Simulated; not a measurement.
Reaction (cleavage of the B–B bond): `BBCCCl` + `O=C[SeH]` → `B[Se]C=O` + `BCCCl`

Isolated molecules relaxed with PBE0-D4/def2-TZVP; ΔE leaves out vibrations. CCSD(T)/CBS adds triple-zeta CCSD(T) − MP2 to the extrapolated MP2 energy (def2 sets, frozen cores). Functionals use def2-TZVPP. B3LYP here is the variant with VWN-RPA as its local correlation; programs differ in this. For Se outer-core shells are correlated without core-valence functions, which leaves a few kJ/mol of doubt a bond. Scalar relativity is left out up to krypton. Each species was taken in one conformer, which may not be the lowest.

`BBCCCl`:

Cartesian coordinates in Å:
```
B -1.107 -1.363 1.027
B 0.082 -0.243 1.149
C 0.713 0.679 0.053
C 0.156 0.526 -1.341
Cl 0.944 1.626 -2.514
H -2.262 -1.091 1.211
H -0.874 -2.520 0.809
H 0.539 -0.112 2.259
H 1.798 0.506 0.055
H 0.613 1.718 0.395
H 0.306 -0.483 -1.725
H -0.908 0.758 -1.376
```

`O=C[SeH]`:

Cartesian coordinates in Å:
```
O -0.259 0.014 1.760
C -0.008 0.202 0.613
Se -0.344 -1.107 -0.762
H 0.438 1.134 0.222
H 0.173 -0.244 -1.833
```

`B[Se]C=O`:

```xyz
7

B     0.258    0.449    1.328
Se    0.901   -0.936    0.199
C    -0.221   -0.504   -1.349
O    -0.197   -1.107   -2.367
H     0.711    0.541    2.423
H    -0.580    1.188    0.907
H    -0.871    0.369   -1.142
```

`BCCCl`:

```xyz
10

B     0.591    1.240   -0.490
C    -0.226    0.318    0.460
C    -0.226   -1.159    0.142
Cl   -1.056   -1.462   -1.416
H     0.448    2.427   -0.439
H     1.420    0.785   -1.225
H    -1.246    0.685    0.612
H     0.263    0.467    1.442
H     0.786   -1.546    0.027
H    -0.754   -1.755    0.885
```

```csv
level,ΔE (kcal/mol),difference from CCSD(T)/CBS
PBE-D4,-20.5,3.8
r2SCAN-D4,-21.2,3.1
PBE0-D4,-21.5,2.8
B3LYP-D4,-21.4,2.9
ωB97X-V,-21.8,2.5
ωB97M-V,-22.6,1.7
B2PLYP,-23.2,1.1
PBE,-20.2,4.1
r2SCAN,-21.2,3.1
PBE0,-21.3,3.0
B3LYP,-21.0,3.3
HF/def2-TZVPP,-22.5,1.8
MP2/def2-TZVPP,-26.4,-2.1
SCS-MP2/def2-TZVPP,-25.4,-1.1
CCSD/def2-TZVPP,-23.6,0.7
CCSD(T)/def2-TZVPP,-24.4,-0.1
HF/def2-QZVPP,-22.2,2.1
MP2/def2-QZVPP,-26.3,-2.0
SCS-MP2/def2-QZVPP,-25.2,-0.9
HF/CBS(def2),-22.2,2.1
MP2/CBS(def2),-26.3,-2.0
CCSD/CBS(def2),-23.5,0.8
CCSD(T)/CBS,-24.3,0
```

Largest T1 diagnostic among the species: 0.016.

From PBE to PBE0 (25 % exact exchange), in def2-TZVPP and without D4, ΔE moves by −1.1 kcal/mol. In def2-TZVPP, CCSD(T) changes the Hartree–Fock value by −1.9 kcal/mol (the triples alone add −0.8 kcal/mol) and MP2 changes it by −3.9 kcal/mol.

CCSD(T)/CBS has its own doubt, a few kJ/mol and more with outer-core shells, so smaller differences from it don't rank the levels.

Wall times of runs on species here (5 to 12 atoms): PBE-D4/def2-TZVPP single point (4 runs), 2.5 to 3.5 s each on 2 to 4 threads; B3LYP-D4/def2-TZVPP single point (4 runs), 3.4 to 5 s each on 2 to 4 threads; wB97X-V/def2-TZVPP single point (4 runs), 8 to 11 s each on 2 to 4 threads; wB97M-V/def2-TZVPP single point (4 runs), 11 to 15 s each on 2 to 4 threads; PBE0-D4/def2-TZVP relaxation (4 runs), 23 to 52 s each on 2 to 4 threads; PBE0-D4/def2-TZVP vibrational analysis (3 runs), 69 s to 2.1 min each on 2 threads. They ran on various Arm Neoverse processors. The hosts were shared, and the program was a development build.
